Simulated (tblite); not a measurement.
Species: C₅H₆NO₂S (charge +1).
Bonds: C1–N2, N2–C3 (aromatic), C3–S4 (aromatic), S4–C5 (aromatic), C5–O6, O6–C7, C7–O8 (double), C5–C9 (aromatic), N2–C9 (aromatic). Hydrogens: H10, H11, H12 on C1; H13 on C3; H14 on C7; H15 on C9.
Bond orders are those of one Lewis drawing.

Computed with GFN2-xTB (tblite), gas phase: Langevin dynamics at 600 K from the optimised GFN2-xTB geometry, time step 0.5 fs, friction 0.01 fs⁻¹, 2000 steps. The instantaneous temperature is 2·E(kin)/(3Nk) with all 3N coordinates.

| t (fs) | T (K) | E(pot) above start (eV) | C1–N2 (Å) | N2–C3 (Å) | C3–S4 (Å) | S4–C5 (Å) | C5–O6 (Å) | C1–H10 (Å) | S4–C5–O6–C7 (°) |
| --- | --- | --- | --- | --- | --- | --- | --- | --- | --- |
| 0 | 478 | 0.000 | 1.441 | 1.318 | 1.693 | 1.743 | 1.342 | 1.091 | 180 |
| 50 | 445 | 0.483 | 1.439 | 1.309 | 1.650 | 1.721 | 1.339 | 1.145 | -162 |
| 100 | 294 | 0.520 | 1.456 | 1.322 | 1.679 | 1.799 | 1.309 | 1.050 | -127 |
| 150 | 364 | 0.772 | 1.469 | 1.333 | 1.742 | 1.704 | 1.385 | 1.082 | -125 |
| 200 | 582 | 0.674 | 1.442 | 1.337 | 1.725 | 1.745 | 1.386 | 1.129 | -123 |
| 250 | 572 | 1.128 | 1.435 | 1.284 | 1.642 | 1.748 | 1.324 | 1.080 | -129 |
| 300 | 470 | 1.363 | 1.410 | 1.295 | 1.730 | 1.734 | 1.463 | 1.113 | -107 |
| 350 | 428 | 1.154 | 1.476 | 1.290 | 1.688 | 1.755 | 1.336 | 1.088 | -111 |
| 400 | 591 | 0.967 | 1.382 | 1.345 | 1.710 | 1.773 | 1.303 | 1.111 | -103 |
| 450 | 552 | 1.059 | 1.408 | 1.339 | 1.718 | 1.717 | 1.331 | 1.076 | -123 |
| 500 | 528 | 1.290 | 1.439 | 1.335 | 1.706 | 1.817 | 1.319 | 1.117 | -114 |
| 550 | 608 | 1.205 | 1.406 | 1.375 | 1.670 | 1.745 | 1.344 | 1.082 | -150 |
| 600 | 641 | 0.854 | 1.364 | 1.297 | 1.709 | 1.764 | 1.362 | 1.087 | -156 |
| 650 | 505 | 0.873 | 1.485 | 1.321 | 1.646 | 1.754 | 1.317 | 1.120 | -170 |
| 700 | 676 | 0.942 | 1.463 | 1.355 | 1.648 | 1.821 | 1.328 | 1.080 | -142 |
| 750 | 708 | 1.285 | 1.356 | 1.346 | 1.629 | 1.741 | 1.357 | 1.098 | -134 |
| 800 | 575 | 0.786 | 1.471 | 1.329 | 1.729 | 1.712 | 1.318 | 1.106 | -145 |
| 850 | 588 | 0.677 | 1.407 | 1.309 | 1.667 | 1.800 | 1.348 | 1.093 | -149 |
| 900 | 501 | 1.022 | 1.388 | 1.351 | 1.679 | 1.802 | 1.412 | 1.100 | -171 |
| 950 | 616 | 0.672 | 1.485 | 1.319 | 1.663 | 1.793 | 1.353 | 1.079 | -168 |
| 1000 | 648 | 0.575 | 1.455 | 1.261 | 1.777 | 1.713 | 1.301 | 1.094 | -161 |

**Question.** From 500 fs on, how do temperature and potential energy compare with equipartition?

**Answer.** The mean temperature of these 11 frames is 600 K against the target 600 K, and the mean potential energy 0.93 eV against 39 × kT/2 = 1.01 eV for 39 classical harmonic modes. For 15 atoms in a canonical ensemble the temperature itself scatters by T·√(2/(3N)) = 126 K; here its standard deviation is 65 K. The whole run lasts only 10 friction times of 100 fs, so these averages carry a wide statistical error.

**Question.** What are the kinetic and total energies of the listed frame with the highest potential energy?

**Answer.** The one at 300 fs, 1.363 eV above the start. Its kinetic energy is 3NkT/2 = 0.911 eV at 470 K, so the sum is 2.27 eV; over the listed frames the sum runs from 0.93 to 2.66 eV, since the thermostat adds and removes energy.

**Question.** How much do the listed bonds fluctuate from 500 fs on?

**Answer.** 
```json
{"bond": "C1–N2", "at the start (Å)": "1.441", "mean (Å)": "1.429", "standard deviation (Å)": "0.045"}
{"bond": "N2–C3", "at the start (Å)": "1.318", "mean (Å)": "1.327", "standard deviation (Å)": "0.030"}
{"bond": "C3–S4", "at the start (Å)": "1.693", "mean (Å)": "1.684", "standard deviation (Å)": "0.041"}
{"bond": "S4–C5", "at the start (Å)": "1.743", "mean (Å)": "1.769", "standard deviation (Å)": "0.038"}
{"bond": "C5–O6", "at the start (Å)": "1.342", "mean (Å)": "1.342", "standard deviation (Å)": "0.029"}
{"bond": "C1–H10", "at the start (Å)": "1.091", "mean (Å)": "1.096", "standard deviation (Å)": "0.013"}
```

The motion is classical and holds no zero-point motion.

What follows is the cost of the whole dynamics run. Hardware: one thread of an Arm Neoverse V2, no GPU, shared host. Cost: 11 s of wall time.
